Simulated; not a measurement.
All-electron atom: O2+ in [He] 2p4 (not the ground configuration).

All-electron calculation, Dirac Kohn-Sham, PBE, spin-unpolarised, spherical densities, finite nucleus; open shells are shared between the two j in proportion to 2j + 1; Fermi nuclear charge, rms radius 2.6991 fm. Program: a radial shooting solver on a logarithmic mesh with Libxc functionals.

Energy parts (hartree):
| part | energy |
|---|---|
| total | -72.04949 |
| kinetic | 72.00465 |
| electron-nucleus | -163.76122 |
| Hartree | 26.90454 |
| exchange-correlation | -7.19745 |

Orbitals (lengths in bohr, moments of r in powers of bohr; <r^-3> diverges for s and p1/2):
| orbital | occ. | eigenvalue (hartree) | <r^-3> |
|---|---|---|---|
| 1s1/2 | 2 | -20.45013 | - |
| 2p1/2 | 1.33333 | -1.56872 | - |
| 2p3/2 | 2.66667 | -1.56684 | 7.019 |

The highest occupied level is 2p3/2 at -42.636 eV. The electron density at the nucleus is 306 e/bohr^3. Summed over all electrons, <r^2> = 5.250 bohr^2, which gives a Langevin (diamagnetic) susceptibility term of -4.16 x 10^-6 cm^3/mol.

Run time: the calculation behind this needed 0.04 s of wall time on one thread (processor not recorded).
